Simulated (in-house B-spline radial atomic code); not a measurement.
Ionisation energies with and without relativity, with size and susceptibility from the Dirac run. Dirac energy differences include first-order Breit, QED and recoil terms. NIST's values go from ground level to ground level; the uncertainty of those that are theory runs from under 0.1 % in few-electron ions to several per cent in heavy many-electron ones. Computed with a B-spline radial code for spherical atoms: non-relativistic Hartree-Fock and Dirac-Hartree-Fock, averages of the configuration (point nuclei without relativity, finite nuclei with it).

For ions that NIST doesn't list, the configuration is carried over from the isoelectronic series.

| ion | configuration | configuration after | ionisation non-relativistic (eV) | ionisation Dirac Breit and QED (eV) | tabulated value (eV) | radius at density 0.001 (bohr) | diamagnetic susceptibility (10⁻⁶ cm³/mol) |
| --- | --- | --- | --- | --- | --- | --- | --- |
| O3+ | [He] 2s2 2p1 | [He] 2s2 | 77.20 | 77.19 | 77.4135 | 2.325 | -2.6813 |
| Sn3+ | [Kr] 4d10 5s1 | [Kr] 4d10 | 37.84 | 39.25 | 40.74 | 3.36 | -22.274 |
| Hf3+ | [Xe] 4f14 5d1 | [Xe] 4f14 | ? | ? | ? | ? | ? |
| Fm3+ | [Rn] 5f11 | [Rn] 5f10 | ? | ? | ? | ? | ? |
| Ds3+ | [Rn] 5f14 6d5 7s2 | [Rn] 5f14 6d5 7s1 | - | 39.29 | - | 3.793 | -45.719 |

Q: Fill in the row of Hf3+.

A: ionisation non-relativistic (eV): 32.98; ionisation Dirac Breit and QED (eV): 31.97; tabulated value (eV): 33.37; radius at density 0.001 (bohr): 3.282; diamagnetic susceptibility (10⁻⁶ cm³/mol): -26.502.

Q: Fill in the row of Fm3+.

A: ionisation non-relativistic (eV): 49.58; ionisation Dirac Breit and QED (eV): 39.64; tabulated value (eV): 39.3; radius at density 0.001 (bohr): 3.299; diamagnetic susceptibility (10⁻⁶ cm³/mol): -37.882.

Time and hardware: 19 timed runs behind this took 0.02 to 2.4 s of wall time each (median 0.32 s), on one thread (processor not recorded).
